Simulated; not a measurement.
Computed with an electronic-structure code on PBE0-D4/def2-TZVP structures; ΔE is electronic, products minus reactants. CCSD(T)/CBS is the MP2 limit (def2-TZVPP, def2-QZVPP) plus CCSD(T) − MP2 in def2-TZVPP, frozen cores. This one scheme is used for every species. DFT in def2-TZVPP. B3LYP here is the variant with VWN-RPA as its local correlation; programs differ in this. For Ge outer-core shells are correlated without core-valence functions, which leaves a few kJ/mol of doubt a bond. Scalar relativity is left out up to krypton. One conformer a species, not always the lowest.

`[F][GeH]([AlH2])[SiH3]` + `NC=O` → `NC(=O)[SiH3]` + `[F][GeH2][AlH2]`  (formal exchange of groups at the Si–Ge bond)

`[F][GeH]([AlH2])[SiH3]`:

Cartesian coordinates in Å:
```
F 1.686 1.585 -0.230
Ge 0.275 0.728 0.396
Al -1.669 1.291 -1.056
Si 0.944 -1.569 0.499
H 0.130 1.252 1.847
H -3.089 0.702 -0.662
H -1.478 2.180 -2.352
H 2.181 -1.727 1.306
H -0.158 -2.350 1.124
H 1.178 -2.091 -0.873
```

`NC=O`:

```xyz
6

N     0.680    0.117    0.042
C    -0.648   -0.110   -0.045
O    -1.334    0.158   -1.000
H     1.160    0.542   -0.734
H     1.198   -0.128    0.866
H    -1.056   -0.579    0.871
```

`NC(=O)[SiH3]`:

Cartesian coordinates in Å:
```
N 0.574 0.837 -1.185
C 0.725 0.263 0.032
O 1.759 0.330 0.669
Si -0.756 -0.702 0.790
H 1.348 1.343 -1.587
H -0.287 0.771 -1.696
H -0.316 -2.099 1.012
H -1.103 -0.054 2.076
H -1.943 -0.689 -0.112
```

`[F][GeH2][AlH2]`:

```xyz
7

F    -1.362   -1.103    1.414
Ge   -0.090    0.044    1.017
Al    0.228    0.028   -1.456
H    -0.575    1.382    1.621
H     1.124   -0.423    1.851
H     1.329    0.987   -2.076
H    -0.654   -0.914   -2.372
```

Is it downhill or uphill in electronic energy at CCSD(T)/CBS, and by how much? (Estimate.)

The program gave: Uphill: ΔE = +37.6 kJ/mol.

What do these levels give: PBE0-D4, PBE, B3LYP, HF/def2-QZVPP, MP2/CBS(def2), CCSD/CBS(def2)? (Best estimate.)

Computed: PBE0-D4 44.2, PBE 42.6, B3LYP 37.5, HF/def2-QZVPP 34.3, MP2/CBS(def2) 36.7, CCSD/CBS(def2) 38.4 kJ/mol.

Largest T1 diagnostic among the species: 0.016.

Wall-clock times of runs on species here (6 to 10 atoms): PBE0-D4/def2-TZVPP single point (4 runs), 0.3 to 3.6 s each; MP2/def2-QZVPP single point (3 runs), 16 to 23 s each; PBE0-D4/def2-TZVP relaxation (4 runs), 1.9 to 37 s each; CCSD(T)/def2-TZVPP single point (4 runs), 1.8 s to 2.7 min each; PBE0-D4/def2-TZVP vibrational analysis (3 runs), 7 s to 1.9 min each. They ran on 2 to 4 threads of AMD EPYC 9R45 or Arm Neoverse V1. The hosts were shared with other jobs. The program was a development build.
